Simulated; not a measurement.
Cost against result

Saddle point of C₂H₉AlS, singlet (C₂H₇AlS ([CH3][Al]([CH3])[SH]) + H₂ → C₂H₇Al ([CH3][AlH][CH3]) + H₂S (still joined by a long Al–S bond); bonds formed: Al1–H6, S2–H5; bonds broken: H5–H6; bonds weakened to dative contacts: Al1–S2), PBE0-D4/def2-TZVP structure:

Al1  (-0.106, -0.151, -0.173)
S2  (1.772, 1.196, -1.024)
C3  (-1.319, 1.002, 0.833)
C4  (0.658, -1.861, 0.372)
H5  (0.606, 0.523, -1.796)
H6  (-0.425, -0.124, -1.843)
H7  (1.083, 2.348, -0.964)
H8  (-0.865, 1.318, 1.777)
H9  (-1.591, 1.903, 0.277)
H10  (-2.249, 0.480, 1.079)
H11  (1.185, -1.768, 1.327)
H12  (-0.119, -2.621, 0.500)
H13  (1.371, -2.245, -0.364)
(Å)

Barriers are electronic and count from the start structure reached by relaxing down the imaginary mode.

Basis: as named in each row; cores frozen in the correlated methods. B3LYP uses VWN-RPA correlation. Extrapolation: Hartree–Fock as exp(−7.88 √X), correlation as X^−2.97.

Times are rough, for one single point on 4 threads of a shared host (Arm Neoverse V2).

The estimate by CCSD(T) at an estimated basis limit (MP2 extrapolated from triple and quadruple zeta, plus CCSD(T) − MP2 in triple zeta) is 28.10 kcal/mol.

```tsv
method	basis	time (s)	barrier (kcal/mol)	method less estimate
HF	STO-3G	under 1	47.54	19.44
PBE-D4	STO-3G	under 1	20.63	-7.47
SPW92	def2-SVP	under 1	12.86	-15.24
PBE0-D4	def2-SVP	under 1	21.27	-6.83
PBE-D4	def2-SVP	under 1	18.41	-9.69
B3LYP-D4	6-31G	1	33.03	4.93
SPW92	def2-TZVPP	1	14.58	-13.52
PBE-D4	def2-TZVPP	2	20.39	-7.71
BLYP-D4	def2-TZVPP	2	23.65	-4.45
PBE0-D4	def2-TZVPP	3	22.92	-5.18
B3LYP-D4	def2-TZVPP	3	25.35	-2.75
BHLYP-D4	def2-TZVPP	3	28.55	0.45
CAM-B3LYP-D4	def2-TZVPP	4	26.22	-1.88
CCSD(T)	def2-SVP	4	26.03	-2.07
wB97M-V	def2-SVP	4	24.41	-3.69
r2SCAN-D4	def2-TZVPP	4	22.28	-5.82
r2SCAN0-D4	def2-TZVPP	6	24.35	-3.75
RPA on PBE	def2-TZVPP	6	26.92	-1.18
PBE-QIDH	def2-TZVPP	6	26.00	-2.10
wB97X-V	def2-TZVPP	8	27.13	-0.97
B97M-V	def2-TZVPP	8	22.37	-5.73
B2PLYP	def2-TZVPP	11	27.00	-1.10
wB97M-V	def2-TZVPP	12	27.35	-0.75
MP2	def2-QZVPP	22	28.41	0.31
CCSD(T)	def2-TZVPP	130	27.73	-0.37
```

All methods are single points on the PBE0-D4 structures.

T1 diagnostic: at most 0.011.

Labels in which every atom is bracketed show which atoms are joined, not bond orders.
